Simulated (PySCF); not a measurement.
Finite-field polarisability of Ge(2+) (germanium, charge +2)

[Ar] 3d10 4s2, closed-shell 1S. All numbers are calculated (PySCF 2.14, scalar relativity through the core potential, in aug-cc-pVDZ-PP with ECP10MDF (5s4p3d, 32 functions)). Frozen: 3s2 3p6 3d10. Energy changes in a uniform field (μhartree):

```
axis  F (au)        HF       MP2      CCSD   CCSD(T)
   x  0.0041   -99.928   -96.532   -94.623   -94.623
   x  0.0082  -399.739  -386.158  -378.521  -378.521
```

Question: Derive α along x at CCSD(T) from the two fields.

Answer: With ΔE = −αF²/2 − γF⁴/24, α = −(16 ΔE(F) − ΔE(2F))/(6F²) = 11.26 bohr³.

Question: And the mean polarisability at each level?

Answer: HF 11.89, MP2 11.48, CCSD 11.26, CCSD(T) 11.26 bohr³.

A double-zeta set is small for polarisabilities.
